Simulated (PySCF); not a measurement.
Match the calculated data to a structure.

All candidates are C4H4ClOP.

* UV, strongest line: among the 8 lowest singlet transitions: S5 at 6.39 eV (194 nm, f = 0.195) [TDDFT CAM-B3LYP/def2-SVPD]
* Rotational structure: rotational constants A, B, C: 4.958, 1.163, 0.948 GHz [GFN2-xTB]
* 13C NMR: chemical shifts (computed TMS as zero) by class: 205.8 (1 C), 151.9 (1 C), 149.7 (1 C), 21.9 (1 C) ppm [GIAO PBE0/pcSseg-1]
* Dipole: 2.23 D [CAM-B3LYP/def2-SVPD]
* Triplet: lowest triplet excitation (Tamm–Dancoff): 3.18 eV [TDA CAM-B3LYP/def2-SVPD]
* UV, first state: lowest singlet excitation: 5.26 eV (236 nm, f = 0.126) [TDDFT CAM-B3LYP/def2-SVPD]

Electronic properties: PySCF, gas phase, density fitting. Levels stand in brackets. Isolated species at its GFN2-xTB geometry, gas phase. Each NMR value is the plain mean over a class of atoms that symmetry, rotation or inversion makes alike.

Question: Which candidate is it?
A. `Cc1oc(Cl)cp1`
B. `Cc1occ(Cl)p1`
C. `Cc1ocpc1Cl`

Answer: B. It is `Cc1occ(Cl)p1`. Numbering: `[CH3:1][c:2]1[o:3][cH:4][c:5]([Cl:6])[p:7]1`. 4 carbons fall into 4 classes; from least to most shielded: substituted aromatic carbon [C2] (205.8 ppm), aromatic CH next to a ring oxygen [C4] (151.9 ppm), aromatic C–Cl carbon [C5] (149.7 ppm), benzylic-type carbon [C1] (21.9 ppm). The optimised geometry has point group Cs and is an asymmetric top.

The others, at the same levels:
- `Cc1oc(Cl)cp1` fails: its computed 13C shifts are 205.7 (1 C), 150.4 (1 C), 127.0 (1 C), 22.3 (1 C) ppm, lowest singlet excitation is 5.10 eV (243 nm, f = 0.141) (against 5.26 eV) and strongest line among the 8 lowest singlet transitions is S7 at 6.62 eV (187 nm, f = 0.345) (against S5 at 6.39 eV).
- `Cc1ocpc1Cl` fails: its computed 13C shifts are 185.8 (1 C), 163.1 (1 C), 144.8 (1 C), 14.9 (1 C) ppm, strongest line among the 8 lowest singlet transitions is S7 at 6.65 eV (186 nm, f = 0.243) (against S5 at 6.39 eV) and rotational constant A is 2.545 GHz (against 4.958 GHz).

Wall time of the runs with 11 atoms in the input: PBE0/pcSseg-1 NMR shielding (3 runs), 23 to 51 s each; TDDFT CAM-B3LYP/def2-SVPD (3 runs), 26 to 75 s each. They ran on one thread of Arm Neoverse V1 or Arm Neoverse V2 (where recorded). Each time covers all that its run computed. Some hosts were shared with other jobs, which can slow a run.
